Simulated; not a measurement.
Q: These are the eigenvalues of the occupied orbitals of an atom or ion with whole-number occupations (hartree). All-electron calculation, Dirac Kohn-Sham, LDA (Slater exchange, Perdew-Wang correlation), spin-unpolarised, spherical densities, finite nucleus; Fermi nuclear charge, rms radius of each element as measured or else 0.836 A^(1/3) + 0.57 fm. Program: a radial shooting solver on a logarithmic mesh with Libxc functionals.

1s1/2: -3613.332
2s1/2: -658.7499
2p1/2: -634.4231
2p3/2: -533.4511
3s1/2: -162.7116
3p1/2: -151.5592
3p3/2: -128.7269
3d3/2: -110.4099
3d5/2: -105.6250
4s1/2: -39.94805
4p1/2: -35.01715
4p3/2: -29.26790
4d3/2: -21.23322
4d5/2: -20.16161
4f5/2: -9.66125
4f7/2: -9.40218
5s1/2: -8.94330
5p1/2: -7.14642
5p3/2: -5.93188
5d3/2: -3.34344
5d5/2: -3.17753
6s1/2: -2.25704
6p1/2: -1.77679

Which element is it, and in what charge state? The configuration may be excited. Open shells, if any, fill j = l - 1/2 first.

A: Z = 86, radon, charge +4: Rn4+ in [Hg] 6p2. The list shows which subshells hold electrons but not how many an open one holds; the 1s level, -3613.3 hartree, gives Z - s = 85.0 by -(Z - s)^2/2, which with screening and relativity narrows Z to a few neighbours, and the depths of the outer levels then fix element, charge and occupations together.

Run time: the run behind this took 0.16 s of wall time on one thread (processor not recorded).
